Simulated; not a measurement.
All-electron atom: Lr in [Rn] 5f14 7p3 (not the ground configuration). All-electron calculation, scalar-relativistic Kohn-Sham, BLYP, spin-polarised, spherical densities, finite nucleus; open shells are filled with parallel spins first (spin-orbit coupling, left out, can overturn this in heavy ions); Fermi nuclear charge, rms radius 5.95 fm (estimated from 0.836 A^(1/3) + 0.57 fm). Program: a radial shooting solver on a logarithmic mesh with Libxc functionals.

Normalised radial functions P(r) = r R(r), r in bohr:

```
   r/bohr * 5f down, o 7p up (the largest magnitude, 1.04, reaches the edge; | marks zero, & curves that meet)
0.0006781                             &
0.0009413                             &
 0.001307                             &
 0.001814                             &
 0.002518                             &
 0.003496                             &
 0.004814                             &
 0.006683                             &
 0.009277                             *o
  0.01288                             *o
  0.01788                             *o
  0.02482                             *o
  0.03445                             |&
  0.04782                             o*
  0.06639                            o|  *
  0.09216                           o |      *
   0.1279                            o|          *
   0.1776                             | o            *
   0.2446                             | o          *
   0.3395                            o|*
   0.4713              *          o   |
   0.6543  *                         o|
   0.9083  *                          |   o
    1.261          *                  |     o
     1.75                   *         |o
     2.43                      o  *   |
    3.373                o           *|
    4.682                o            *
      6.5                     o       *
    9.023                          o  *
    12.53                            o*
```

5f down: eigenvalue -17.354 eV, 1 radial node at r = 0.350 bohr, <r> = 0.987 bohr, 90 % of the charge inside 1.57 bohr. 7p up: eigenvalue -3.239 eV, 5 radial nodes at r = 0.0510, 0.144, 0.326, 0.707, 1.82 bohr, <r> = 4.54 bohr, 90 % of the charge inside 6.63 bohr.

Cost: the calculation behind this took 0.41 s (wall time) on one thread (processor not recorded).
